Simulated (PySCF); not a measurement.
Isomers of C9H11P.

All values: PBE0/pcSseg-1 (PySCF) at GFN2-xTB geometries, gas phase, one conformer each.

Problem. Rank by LUMO energy, highest first.
A. `[CH3:1][P:2]1[CH2:3][c:4]2[cH:5][cH:6][cH:7][cH:8][c:9]2[CH2:10]1` with C1–P2–C3–C4 73°, P2–C3–C4–C5 -162°, C8–C9–C10–P2 162°, C1–P2–C10–C9 -73°
B. `CC=P12C=CC(C=C1)C=C2`
C. `[CH3:1]/[CH:2]=[P:3]/[c:4]1[cH:5][cH:6][c:7]([CH3:8])[cH:9][cH:10]1` with C2–P3–C4–C5 46°
D. `[cH:1]1[cH:2][cH:3][c:4]([CH:5]2[CH2:6][PH:7][CH2:8]2)[cH:9][cH:10]1` with C3–C4–C5–C6 -124°, C4–C5–C6–P7 -142°, C5–C6–P7–C8 16°, C6–P7–C8–C5 -16°, C4–C5–C8–P7 142°
E. `[CH3:1][c:2]1[cH:3][cH:4][p:5][c:6]([CH:7]2[CH2:8][CH2:9]2)[cH:10]1` with P5–C6–C7–C8 35°

Solution. A (-0.26 eV), D (-0.42 eV), B (-0.96 eV), E (-1.30 eV), C (-1.43 eV).

Problem. Rank by the lowest IAO charge on any atom, lowest value first.
A. `[CH3:1][P:2]1[CH2:3][CH2:4][c:5]2[cH:6][cH:7][cH:8][cH:9][c:10]21` with C1–P2–C3–C4 75°, P2–C3–C4–C5 25°, C3–C4–C5–C6 164°, C1–P2–C10–C9 93°
B. `[CH2:1]=[CH:2][PH:3][c:4]1[cH:5][cH:6][cH:7][c:8]([CH3:9])[cH:10]1` with C1–C2–P3–C4 120°, C2–P3–C4–C5 -99°
C. `CC=P12C=CC(C=C1)C=C2`

Solution. C (-0.685 e), A (-0.607 e), B (-0.426 e).

Problem. Rank by the lowest Hirshfeld charge on any atom, lowest value first.
A. `[CH3:1][c:2]1[cH:3][cH:4][p:5][c:6]([CH:7]2[CH2:8][CH2:9]2)[cH:10]1` with P5–C6–C7–C8 35°
B. `[CH3:1][P:2]1[CH2:3][c:4]2[cH:5][cH:6][cH:7][cH:8][c:9]2[CH2:10]1` with C1–P2–C3–C4 73°, P2–C3–C4–C5 -162°, C8–C9–C10–P2 162°, C1–P2–C10–C9 -73°
C. `CC=P12C=CC(C=C1)C=C2`

Solution. C (-0.235 e), B (-0.171 e), A (-0.114 e).

All values together:

```
              SMILES  μ (D)  HOMO (eV)  LUMO (eV)  lowest IAO charge (e)  highest IAO charge (e)  lowest Hirshfeld charge (e)  highest Hirshfeld charge (e)
   C/C=P/c1ccc(C)cc1   1.66      -6.51      -1.43             -0.426 (C)              +0.342 (P)                   -0.120 (C)                    +0.081 (P)
    c1ccc(C2CPC2)cc1   1.31      -6.80      -0.42             -0.425 (C)              +0.300 (P)                   -0.115 (C)                    +0.094 (P)
      Cc1cpccc1C1CC1   2.57      -6.74      -1.31             -0.421 (C)              +0.358 (P)                   -0.116 (C)                    +0.071 (P)
      CP1CCc2ccccc21   1.52      -6.48      -0.38             -0.607 (C)              +0.485 (P)                   -0.170 (C)                    +0.141 (P)
 C=Cc1c[pH]c(C)c1C=C   0.99      -6.18      -1.48             -0.427 (C)              +0.408 (P)                   -0.121 (C)                    +0.123 (P)
    Cc1cccc(C2CC2)p1   1.17      -6.62      -1.32             -0.421 (C)              +0.286 (P)                   -0.122 (C)                    +0.082 (P)
    Cc1ccc(C2CC2)pc1   1.52      -6.54      -1.35             -0.425 (C)              +0.320 (P)                   -0.115 (C)                    +0.089 (P)
CC=P12C=CC(C=C1)C=C2   3.20      -4.96      -0.96             -0.685 (C)              +1.123 (P)                   -0.235 (C)                    +0.342 (P)
    Cc1ccpc(C2CC2)c1   1.92      -6.53      -1.30             -0.425 (C)              +0.302 (P)                   -0.114 (C)                    +0.080 (P)
     CC(C)=Pc1ccccc1   1.92      -6.63      -1.28             -0.424 (C)              +0.294 (P)                   -0.123 (C)                    +0.059 (P)
     C=CPc1cccc(C)c1   1.36      -6.60      -0.49             -0.426 (C)              +0.386 (P)                   -0.115 (C)                    +0.118 (P)
      CP1Cc2ccccc2C1   0.98      -6.67      -0.26             -0.613 (C)              +0.483 (P)                   -0.171 (C)                    +0.144 (P)
```

Conformers: `[CH3:1]/[CH:2]=[P:3]/[c:4]1[cH:5][cH:6][c:7]([CH3:8])[cH:9][cH:10]1` with C2–P3–C4–C5 46°; `[cH:1]1[cH:2][cH:3][c:4]([CH:5]2[CH2:6][PH:7][CH2:8]2)[cH:9][cH:10]1` with C3–C4–C5–C6 -124°, C4–C5–C6–P7 -142°, C5–C6–P7–C8 16°, C6–P7–C8–C5 -16°, C4–C5–C8–P7 142°; `[CH3:1][c:2]1[cH:3][p:4][cH:5][cH:6][c:7]1[CH:8]1[CH2:9][CH2:10]1` with C6–C7–C8–C9 -32°; `[CH3:1][P:2]1[CH2:3][CH2:4][c:5]2[cH:6][cH:7][cH:8][cH:9][c:10]21` with C1–P2–C3–C4 75°, P2–C3–C4–C5 25°, C3–C4–C5–C6 164°, C1–P2–C10–C9 93°; `[CH2:1]=[CH:2][c:3]1[cH:4][pH:5][c:6]([CH3:7])[c:8]1[CH:9]=[CH2:10]` with C1–C2–C3–C4 -32°, C6–C8–C9–C10 142°; `[CH3:1][c:2]1[cH:3][cH:4][cH:5][c:6]([CH:7]2[CH2:8][CH2:9]2)[p:10]1` with C5–C6–C7–C8 -145°; `[CH3:1][c:2]1[cH:3][cH:4][c:5]([CH:6]2[CH2:7][CH2:8]2)[p:9][cH:10]1` with C4–C5–C6–C7 144°; `[CH3:1][c:2]1[cH:3][cH:4][p:5][c:6]([CH:7]2[CH2:8][CH2:9]2)[cH:10]1` with P5–C6–C7–C8 35°; `[CH3:1][C:2]([CH3:3])=[P:4][c:5]1[cH:6][cH:7][cH:8][cH:9][cH:10]1` with C2–P4–C5–C6 115°; `[CH2:1]=[CH:2][PH:3][c:4]1[cH:5][cH:6][cH:7][c:8]([CH3:9])[cH:10]1` with C1–C2–P3–C4 120°, C2–P3–C4–C5 -99°; `[CH3:1][P:2]1[CH2:3][c:4]2[cH:5][cH:6][cH:7][cH:8][c:9]2[CH2:10]1` with C1–P2–C3–C4 73°, P2–C3–C4–C5 -162°, C8–C9–C10–P2 162°, C1–P2–C10–C9 -73°.

Run times: 12 timed runs behind this (PBE0/pcSseg-1 NMR shielding; inputs of 21 atoms) took 43 s to 2.9 min of wall time each (median 2.1 min), on one thread of various Arm Neoverse and Intel Xeon processors (where recorded). Some hosts were shared with other jobs, which can slow a run.
